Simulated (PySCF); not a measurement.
B(H)2(F)(NH3) (BFH5N), SMILES BF.N (of its parts, which are bonded in the computed structure), neutral, multiplicity 1.

The structure is a stationary point at B3LYP-D3(BJ)/def2-TZVP.

These are TDA-LC-ωPBE/def2-SVPD (PySCF) values and carry that method's errors.

Vertical excitations. Gas-phase values at a fixed geometry. State labels are in the subgroup Cs.

```
state  symmetry  energy (eV)  λ (nm)      f                                                main pairs
-----  --------  -----------  ------  -----  --------------------------------------------------------
S1           A"         7.35     169  0.015                                            HOMO→LUMO 93 %
S2           A"         8.51     146  0.016                        HOMO→LUMO+1 66 %, HOMO→LUMO+2 13 %
S3           A'         8.75     142  0.078                                          HOMO−1→LUMO 89 %
S4           A"         8.99     138  0.014                        HOMO→LUMO+2 69 %, HOMO→LUMO+1 20 %
S5           A'         9.52     130  0.042                                          HOMO→LUMO+3 90 %
S6           A"         9.95     125  0.147                                          HOMO→LUMO+4 69 %
S7           A'        10.08     123  0.065                    HOMO−1→LUMO+1 58 %, HOMO−1→LUMO+2 20 %
S8           A"        10.31     120  0.051                        HOMO→LUMO+5 71 %, HOMO→LUMO+2 12 %
S9           A'        10.39     119  0.165  HOMO−1→LUMO+2 51 %, HOMO−1→LUMO+1 19 %, HOMO→LUMO+6 18 %
S10          A"        10.64     116  0.070                      HOMO−1→LUMO+3 61 %, HOMO→LUMO+7 18 %
T1           A"         7.16     173      0                                            HOMO→LUMO 87 %
T2           A"         8.12     153      0                        HOMO→LUMO+1 61 %, HOMO→LUMO+5 10 %
T3           A'         8.29     150      0                                          HOMO−1→LUMO 83 %
T4           A"         8.66     143      0      HOMO→LUMO+2 57 %, HOMO→LUMO+5 17 %, HOMO→LUMO+1 16 %
```
Triplets are in the Tamm–Dancoff approximation.
